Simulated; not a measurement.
Reactions of FH5OSi2 (`F[SiH2]O[SiH3]`).

Gas-phase electronic energies from the program, PBE0-D4/def2-TZVP geometries. CCSD(T)/CBS is the MP2 limit (def2-TZVPP, def2-QZVPP) plus CCSD(T) − MP2 in def2-TZVPP, frozen cores. This one scheme is used for every species, atoms too. DFT in def2-TZVPP. Open shells (•) are unrestricted, without spin–orbit coupling. Spin–orbit coupling would lower the free atoms: a little for F, O, Si. Each species was taken in one conformer, which may not be the lowest.

| reaction | PBE0-D4 (kJ/mol) |
| --- | --- |
| `F[SiH2]O[SiH3]` → `O[SiH2][SiH2]F` | 129 |
| `F[SiH2]O[SiH3]` + `O[SiH2]S[SiH](O)O` → `O[SiH2]O[SiH2]F` + `O[SiH](O)S[SiH3]` | -5 |
| `F[SiH2]O[SiH3]` → `O[SiH](F)[SiH3]` | 94 |
| `F[SiH2]O[SiH3]` + CH₃OH → `CO[SiH2]O[SiH3]` + H–F | 39 |
| `F[SiH2]O[SiH3]` + `[CH3][Al]([F])[SH]` → `[CH3][Al]([F])[S][SiH3]` + `O[SiH2]F` | 31 |
| `F[SiH2]O[SiH3]` + `BB[SiH2]F` → `F[SiH2]B[SiH3]` + `BO[SiH2]F` | -8 |
| `F[SiH2]O[SiH3]` + `C=CC(=C)CF` → `C=C[SiH2]O[SiH3]` + `C=C(F)CF` | 200 |
| `F[SiH2]O[SiH3]` + `C1NCS1` → `[SiH3]N1CSC1` + `O[SiH2]F` | 52 |
| `F[SiH2]O[SiH3]` → F• + 5 H• + O• + 2 Si• | 3109 |
| `F[SiH2]O[SiH3]` + `BBCCCl` → `B[SiH2]O[SiH2]F` + `BCCCl` | 24 |

Problem. Give the CCSD(T)/CBS values in the same order. (An estimate is asked.)

Solution. The calculation gave: 148, -7, 114, 39, 42, -6, 216, 58, 3199, 19 kJ/mol.

Largest T1 diagnostic: 0.014, for `BB[SiH2]F`.

Wall-clock times of runs on species here (2 to 13 atoms): PBE0-D4/def2-TZVPP single point (23 runs), 0.15 to 4.4 s each on 2 to 4 threads, plus one NVIDIA H100 GPU for one of the runs; PBE0-D4/def2-TZVP vibrational analysis (16 runs), 1.2 s to 5 min each on 2 to 4 threads. They ran on various AMD EPYC, Arm Neoverse and Intel Xeon processors (where recorded). Some hosts and some GPUs were shared, and the program was a development build.
